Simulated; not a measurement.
`C[O][InH2]` + `CCO` → `CC[O][InH2]` + CH₃OH at 500 K and 1 bar (ligand exchange at the In–O bond).

Calculated with an electronic-structure code (gas phase, PBE0-D4/def2-TZVP geometries, no zero-point term in ΔE). CCSD(T)/CBS adds triple-zeta CCSD(T) − MP2 to the extrapolated MP2 energy (def2 sets, frozen cores). This one scheme is used for every species. def2 core potentials past Kr. For In outer-core shells are correlated without core-valence functions, which leaves a few kJ/mol of doubt a bond. One conformer a species, not always the lowest.

```json
{"species": "`C[O][InH2]`", "CCSD(T)/CBS energy (Eh)": "-306.01914", "H − E (kJ/mol)": "175.3", "S (J/(mol·K))": "366.5"}
{"species": "`CCO`", "CCSD(T)/CBS energy (Eh)": "-154.88256", "H − E (kJ/mol)": "240.4", "S (J/(mol·K))": "310.3"}
{"species": "`CC[O][InH2]`", "CCSD(T)/CBS energy (Eh)": "-345.28422", "H − E (kJ/mol)": "258.7", "S (J/(mol·K))": "413.5"}
{"species": "CH₃OH", "CCSD(T)/CBS energy (Eh)": "-115.61712", "H − E (kJ/mol)": "157.0", "S (J/(mol·K))": "265.4"}
```

H − E and S are ideal-gas, rigid-rotor, harmonic terms from PBE0-D4/def2-TZVP, for one conformer and one mirror image of each species. 1 Eh = 2625.50 kJ/mol, R = 8.31446 J/(mol·K).

Task: By hand: ΔE, ΔH, ΔS and ΔG.

Result: ΔE = (-345.28422) + (-115.61712) − (-306.01914) − (-154.88256) = 0.00036 Eh = 0.9 kJ/mol. Δ(H − E) = 258.7 + 157.0 − 175.3 − 240.4 = 0.0, so ΔH = 0.9 kJ/mol. ΔS = 413.5 + 265.4 − 366.5 − 310.3 = 2.1 J/(mol·K). ΔG = 0.9 − 500 × (2.1)/1000 = -0.2 kJ/mol.

Task: By hand: the equilibrium constant, and the temperature at which ΔG would vanish if ΔH and ΔS stayed fixed.

Result: log₁₀ K = −ΔG/(RT ln 10) = 0.0. ΔG = 0 at ΔH/ΔS = 429 K, though so small a ΔH makes that figure unsure.

TΔS isn't small against ΔH here. The sign of ΔG lies within the doubt. A doubt of 5 kJ/mol in ΔE shifts log₁₀ K by 0.5 here. Other conformers and mirror images would add mixing entropy, several J/(mol·K) or more a flexible species. Modes under 60 cm⁻¹, often nearly free rotors, make the harmonic entropy too high. These are equilibria of isolated gas molecules and say nothing of rates. Largest T1 diagnostic: 0.017 (customary marks: 0.02 for closed shells, 0.045 for open ones).

Wall-clock times of runs on species here (6 to 11 atoms): PBE0-D4/def2-TZVP relaxation (4 runs), 6 to 29 s each; PBE0-D4/def2-TZVP vibrational analysis (4 runs), 29 s to 5.3 min each. They ran on 2 to 4 threads of Arm Neoverse V2 (where recorded). Some hosts were shared, so the times are rough. The program was a development build.
